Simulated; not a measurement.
The numbers below are computed, except where a source is named.
Q: Mean orbital radii <r> (bohr) of neutral nobelium, [Rn] 5f14 7s2, of relativity; Dirac values are averaged over j with weights 2j + 1. Spin-unpolarised spherical Kohn-Sham, PBE, point nucleus unless stated (finite: rms radius 5.8989 fm), a radial shooting solver on a logarithmic mesh with Libxc functionals. A level marked "c x" has the speed of light scaled by that factor.

shell       non-rel.
4p            0.3173
4d            0.3100
4f            0.2905
5s            0.6426
5p            0.6641
5d            0.7213
6s             1.486
6p             1.691
5f            0.9713
7s             4.564
6d (empty)     3.223
7p (empty)     6.049

Give the values at the level "Dirac, c x 3".

A: 
shell       Dirac, c x 3  change of magnitude (%)
4p                0.3148                    -0.79
4d                0.3095                    -0.18
4f                0.2909                    +0.13
5s                0.6331                    -1.48
5p                0.6591                    -0.75
5d                0.7206                    -0.10
6s                 1.459                    -1.82
6p                 1.677                    -0.81
5f                0.9787                    +0.77
7s                 4.499                    -1.43
6d (empty)         3.308                    +2.63
7p (empty)         6.059                    +0.17

Run times: of two timed runs behind this, the shorter took 0.16 s of wall time and the longer 0.24 s, on one thread (processor not recorded).
